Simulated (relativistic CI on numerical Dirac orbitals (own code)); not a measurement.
Radial Dirac CI calculation of Es⁴⁺: levels, rates and radial parameters.

Command:

```sh
python run_levels.py task.json out
```

Input:

```
atom Es  Z=99  charge=4  electrons=95
nucleus A=252  rms_radius_fm=5.8505
hamiltonian dirac-coulomb  breit=on  qed=on  c_scale=1
orbitals kli  potential=per-configuration
slater_scale 0.85
correlation p86
mixing on
configurations
  [Rn] 5f9
  [Rn] 5f8 6d
  [Rn] 5f8 7s
  [Xe] 4f14 5d10 5f11 6s2 6p4
  [Xe] 4f14 5d10 5f10 6s2 6p5
  [Rn] 5f8 5g
  [Rn] 5f8 7p
  [Rn] 5f8 6f
  [Rn] 5f7 7s2
  [Xe] 4f14 5d10 5f11 6p6
end
```

Hardware: one thread of Intel Xeon Platinum 8259CL, on a shared host. Rates were computed among at most 500 levels.

(1) How large is the problem, and how long does it take?

Answers

(1) 14755 determinants at the lowest M give 14755 levels; 100 SCF iterations in all; about 62 s of CPU and 0.78 GiB at the peak.
